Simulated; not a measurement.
`C=C(F)[SiH2]S` → `C=CF` + `[SiH]S` at 400 K and 1 bar (silylene formation by 1,1-elimination).

Computed with an electronic-structure code on PBE0-D4/def2-TZVP structures; ΔE is electronic, products minus reactants. CBS: MP2 limit from def2 TZ/QZ plus the TZ coupled-cluster correction, frozen cores. This one scheme is used for every species. One conformer a species, not always the lowest.

```tsv
species	CCSD(T)/CBS energy (Eh)	H − E (kJ/mol)	S (J/(mol·K))
`C=C(F)[SiH2]S`	-865.75465	194.7	389.2
`C=CF`	-177.66469	132.8	268.3
`[SiH]S`	-688.02937	61.1	271.5
```

H − E and S are ideal-gas, rigid-rotor, harmonic terms from PBE0-D4/def2-TZVP, for one conformer and one mirror image of each species. 1 Eh = 2625.50 kJ/mol, R = 8.31446 J/(mol·K).

Problem. By hand: ΔE, ΔH, ΔS and ΔG.

Solution. ΔE = (-177.66469) + (-688.02937) − (-865.75465) = 0.06059 Eh = 159.1 kJ/mol. Δ(H − E) = 132.8 + 61.1 − 194.7 = -0.8, so ΔH = 158.3 kJ/mol. ΔS = 268.3 + 271.5 − 389.2 = 150.6 J/(mol·K). ΔG = 158.3 − 400 × (150.6)/1000 = 98.1 kJ/mol.

Problem. By hand: the equilibrium constant, and the temperature at which ΔG would vanish if ΔH and ΔS stayed fixed.

Solution. log₁₀ K = −ΔG/(RT ln 10) = -12.8. ΔG = 0 at ΔH/ΔS = 1051 K.

The number of gas molecules changes by +1, which sets the sign of ΔS. A doubt of 5 kJ/mol in ΔE shifts log₁₀ K by 0.7 here. Other conformers and mirror images would add mixing entropy, several J/(mol·K) or more a flexible species. Modes under 60 cm⁻¹, often nearly free rotors, make the harmonic entropy too high. These are equilibria of isolated gas molecules and say nothing of rates. Largest T1 diagnostic: 0.016 (customary marks: 0.02 for closed shells, 0.045 for open ones).

Wall-clock times of runs on species here (4 to 10 atoms): PBE0-D4/def2-TZVP relaxation (3 runs), 8 to 11 s each; PBE0-D4/def2-TZVP vibrational analysis (3 runs), 30 to 54 s each. They ran on 2 to 4 threads of AMD EPYC 9R45 (where recorded). Some hosts were shared, and the program was a development build.
